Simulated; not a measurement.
All-electron atom: Pd3.25+ in [Kr] 4d(up 4.75, down 2) (fractional occupations, a model configuration).

Calculated with a radial shooting solver on a logarithmic mesh with Libxc functionals: scalar-relativistic Kohn-Sham, PBEsol, spin-polarised, spherical densities, finite nucleus; Fermi nuclear charge, rms radius 4.5318 fm.

Energy parts (hartree):
part                        energy
total                  -5040.62913
kinetic                 5228.00454
electron-nucleus      -12112.37494
Hartree                 1983.71985
exchange-correlation    -139.97857

Orbitals (lengths in bohr, moments of r in powers of bohr):
| orbital | occ. | eigenvalue (hartree) | <1/r> |
|---|---|---|---|
| 1s up | 1 | -889.2345 | 48.21 |
| 1s down | 1 | -889.2345 | 48.21 |
| 2s up | 1 | -131.2997 | 10.93 |
| 2s down | 1 | -131.2802 | 10.94 |
| 2p up | 3 | -117.9162 | 10.58 |
| 2p down | 3 | -117.9012 | 10.58 |
| 3s up | 1 | -25.04709 | 3.825 |
| 3s down | 1 | -25.03602 | 3.825 |
| 3p up | 3 | -20.64978 | 3.644 |
| 3p down | 3 | -20.63731 | 3.644 |
| 3d up | 5 | -13.66228 | 3.419 |
| 3d down | 5 | -13.64387 | 3.419 |
| 4s up | 1 | -4.81593 | 1.469 |
| 4s down | 1 | -4.73623 | 1.472 |
| 4p up | 3 | -3.54320 | 1.325 |
| 4p down | 3 | -3.46068 | 1.328 |
| 4d up | 4.75 | -1.70484 | 1.028 |
| 4d down | 2 | -1.62300 | 1.024 |

The highest occupied level is 4d down at -44.164 eV. The electron density at the nucleus is 1.358e+05 e/bohr^3 (large components only). The density falls to 0.001 e/bohr^3 at r = 3.07 bohr.

Cost: the run behind this needed 0.24 s (wall time) on one thread (processor not recorded).
